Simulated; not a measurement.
The numbers below are computed, except where a source is named.
Ionisation ladder of actinium, from Ac22+ to Ac43+. Each ion is in the ground configuration listed by NIST, and IE = E(next ion) - E(this ion). Level of theory: scalar-relativistic Kohn-Sham, PBE, spin-polarised, spherical densities, finite nucleus; open shells are filled with parallel spins first (spin-orbit coupling, left out, can overturn this in heavy ions); Fermi nuclear charge, rms radius 5.6697 fm (a radial shooting solver on a logarithmic mesh with Libxc functionals).

species           configuration  E (hartree)  IE, Delta-SCF (eV)  -e(HOMO) (eV)     HOMO  <r> HOMO (bohr)  IE, NIST (eV)    kind  error (eV)
Ac22+    [Kr] 4d10 4f14 5s2 5p5  -25511.2074              635.14         620.85  5p down            0.736            640  theory        -4.9
Ac23+    [Kr] 4d10 4f14 5s2 5p4  -25487.8666              664.67         650.37  5p down            0.730            670  theory        -5.3
Ac24+    [Kr] 4d10 4f14 5s2 5p3  -25463.4405              701.67         686.91    5p up            0.724            710  theory        -8.3
Ac25+    [Kr] 4d10 4f14 5s2 5p2  -25437.6547              732.19         717.45    5p up            0.718            780  theory       -47.8
Ac26+    [Kr] 4d10 4f14 5s2 5p1  -25410.7470              762.73         747.99    5p up            0.713            820  theory       -57.3
Ac27+        [Kr] 4d10 4f14 5s2  -25382.7172              899.50         883.36       5s            0.655            920  theory       -20.5
Ac28+        [Kr] 4d10 4f14 5s1  -25349.6612              935.76         919.47    5s up            0.650            950  theory       -14.2
Ac29+            [Kr] 4d10 4f14  -25315.2727              1091.4         1062.8       4f            0.361           1030  theory       +61.4
Ac30+            [Kr] 4d10 4f13  -25275.1650              1149.9         1120.8  4f down            0.357           1100  theory       +49.9
Ac31+            [Kr] 4d10 4f12  -25232.9070              1209.4         1179.8  4f down            0.352           1170  theory       +39.4
Ac32+            [Kr] 4d10 4f11  -25188.4606              1270.0         1239.9  4f down            0.349           1240  theory       +30.0
Ac33+            [Kr] 4d10 4f10  -25141.7887              1331.6         1301.0  4f down            0.345           1310  theory       +21.6
Ac34+             [Kr] 4d10 4f9  -25092.8550              1394.1         1363.1  4f down            0.341           1380  theory       +14.1
Ac35+             [Kr] 4d10 4f8  -25041.6243              1457.5         1426.1  4f down            0.337           1460  theory        -2.5
Ac36+             [Kr] 4d10 4f7  -24988.0626              1537.8         1505.4    4f up            0.333           1530  theory        +7.8
Ac37+             [Kr] 4d10 4f6  -24931.5491              1604.2         1571.3    4f up            0.329           1610  theory        -5.8
Ac38+             [Kr] 4d10 4f5  -24872.5960              1671.5         1638.2    4f up            0.326           1680  theory        -8.5
Ac39+             [Kr] 4d10 4f4  -24811.1680              1739.8         1706.1    4f up            0.323           1750  theory       -10.2
Ac40+             [Kr] 4d10 4f3  -24747.2306              1809.0         1774.8    4f up            0.320           1820  theory       -11.0
Ac41+             [Kr] 4d10 4f2  -24680.7501              1879.1         1844.5    4f up            0.316           1900  theory       -20.9
Ac42+             [Kr] 4d10 4f1  -24611.6936              1950.1         1915.1    4f up            0.314           1970  theory       -19.9
Ac43+                 [Kr] 4d10  -24540.0294              2318.3         2286.7       4d            0.335           2298  theory       +20.3

Reference values: NIST Atomic Spectra Database (exp. = measured, semi-emp. = semi-empirical, theory = theoretical value adopted there). The ionisation energy per charge of the ion left behind rises most, in proportion, at Ac43+ ([Kr] 4d10), from 45.351 to 52.688 eV. Open shells are spherical and high-spin; term and fine-structure splittings are not resolved. Spin-orbit splitting is averaged out at the scalar-relativistic level.

Cost: 23 timed runs behind this took 0.18 to 0.24 s of wall time each (median 0.2 s), on one thread (processor not recorded).
